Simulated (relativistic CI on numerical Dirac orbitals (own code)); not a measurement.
Calculated levels, Rf97+

These numbers are calculated, not measured: Dirac-Coulomb-Breit CI, separate exchange-only KLI orbitals for each configuration, QED by a radiative potential, unscaled Slater integrals (own radial code, finite nucleus).

CI space (outside the closed core 1s2): 2s2 2p3, 2s 2p4, 2p5, 2s2 2p2 3s, 2s2 2p2 3p, 2s2 2p2 3d, 2p4 3s, 2p4 3p, 2s 2p3 3s, 2p4 3d, 2s 2p3 3p, 2s2 2p2 4s, 2s 2p3 3d, 2s2 2p2 4p, 2s2 2p2 4d, 2s2 2p2 4f. Levels of other configurations are missing.

The lowest level is 2s2 2p3 2P°_3/2, with 50 % of that term; Hund's rules for 2s2 2p3 give 4S° with J = 3/2, of which the calculation keeps J, while another term leads.

| No. | Configuration | Term | J | E (Ry) | % | Landé g | jj configuration (%) |
| --- | --- | --- | --- | --- | --- | --- | --- |
| 1 | 2s2 2p3 | 2P° | 3/2 | 0.00 | 50 | 1.264 | 2p3/2 (100) |
| 2 | 2s2 2p3 | 4S° | 3/2 | 544.22 | 56 | 1.401 | 2p1/2 2p3/2^2 (100) |
| 3 | 2s2 2p3 | 2D° | 5/2 | 545.41 | 100 | 1.118 | 2p1/2 2p3/2^2 (100) |
| 4 | 2s2 2p3 | 2P° | 1/2 | 552.72 | 100 | 0.551 | 2p1/2 2p3/2^2 (100) |
| 5 | 2s 2p4 | 4P | 5/2 | 589.11 | 68 | 1.389 | 2s 2p3/2^2 (100) |
| 6 | 2s 2p4 | 2S | 1/2 | 602.32 | 66 | 1.899 | 2s 2p3/2^2 (100) |
| 7 | 2s 2p4 | 2P | 3/2 | 602.49 | 54 | 1.134 | 2s 2p3/2^2 (100) |
| 8 | 2s2 2p3 | 2P° | 3/2 | 1100.08 | 50 | 1.256 | 2p3/2^3 (99) |
| 9 | 2s 2p4 | 4P | 3/2 | 1138.06 | 87 | 1.562 | 2s 2p1/2 2p3/2^3 (100) |
| 10 | 2s 2p4 | 2D | 5/2 | 1141.03 | 68 | 1.240 | 2s 2p1/2 2p3/2^3 (100) |
| 11 | 2s 2p4 | 2D | 3/2 | 1150.67 | 58 | 0.947 | 2s 2p1/2 2p3/2^3 (100) |
| 12 | 2s 2p4 | 2P | 1/2 | 1150.71 | 66 | 1.297 | 2s 2p1/2 2p3/2^3 (100) |
| 13 | 2p5 | 2P° | 3/2 | 1200.34 | 99 | 1.260 | 2p3/2^3 (99) |
| 14 | 2s2 2p2 3s | 4P | 1/2 | 1236.71 | 45 | 1.958 | 2p1/2^2 3s (100) |
| 15 | 2s2 2p2 3p | 2P° | 1/2 | 1250.26 | 48 | 0.619 | 2p1/2^2 3p1/2 (100) |
| 16 | 2s2 2p2 3p | 2P° | 3/2 | 1411.97 | 36 | 1.302 | 2p1/2^2 3p3/2 (100) |
| 17 | 2s2 2p2 3d | 2D | 3/2 | 1421.45 | 44 | 0.767 | 2p1/2^2 3d3/2 (100) |
| 18 | 2s2 2p2 3d | 2D | 5/2 | 1456.70 | 38 | 1.171 | 2p1/2^2 3d5/2 (100) |
| 19 | 2s 2p4 | 4P | 1/2 | 1700.27 | 43 | 1.866 | 2s 2p3/2^4 (100) |
| 20 | 2p5 | 2P° | 1/2 | 1749.73 | 100 | 0.551 | 2p1/2 2p3/2^4 (100) |
| 21 | 2s2 2p2 3s | 4P | 3/2 | 1784.05 | 88 | 1.619 | 2p1/2 2p3/2 3s (100) |
| 22 | 2s2 2p2 3s | 2D | 5/2 | 1785.06 | 66 | 1.258 | 2p1/2 2p3/2 3s (100) |
| 23 | 2s2 2p2 3s | 2P | 1/2 | 1785.24 | 67 | 1.262 | 2p1/2 2p3/2 3s (100) |
| 24 | 2s2 2p2 3s | 2D | 3/2 | 1786.07 | 64 | 0.899 | 2p1/2 2p3/2 3s (100) |
| 25 | 2s2 2p2 3p | 4P° | 1/2 | 1797.09 | 50 | 1.704 | 2p1/2 2p3/2 3p1/2 (100) |
| 26 | 2s2 2p2 3p | 4D° | 3/2 | 1797.36 | 53 | 1.082 | 2p1/2 2p3/2 3p1/2 (100) |
| 27 | 2s2 2p2 3p | 2F° | 5/2 | 1797.90 | 51 | 0.992 | 2p1/2 2p3/2 3p1/2 (100) |
| 28 | 2s2 2p2 3p | 2P° | 3/2 | 1805.07 | 43 | 1.259 | 2p1/2 2p3/2 3p1/2 (99) |
| 29 | 2s 2p3 3s | 4P° | 5/2 | 1824.48 | 50 | 1.530 | 2s 2p3/2 3s (100) |
| 30 | 2s 2p3 3s | 2P° | 3/2 | 1828.39 | 35 | 1.361 | 2s 2p3/2 3s (99) |

Energies count from the lowest computed level; ° marks odd parity. Filled j subshells are mostly left out of the jj labels.

The mean weight of the leading LS term, summed over parents, in these 30 levels is 61 %, and that of the leading jj configuration (from the same eigenvectors) 100 %, so jj coupling describes them better and the LS labels are nominal.

At this charge energies of transitions that change n are usually good to better than 1 %, and those within a shell (Δn = 0) to a few per cent.

LS names give the leading component of a level, which can be under half, so a name can repeat, a term be missing and a line seem to break the LS rules.

Time and hardware: the run behind this took 0.76 s on one thread (processor not recorded).
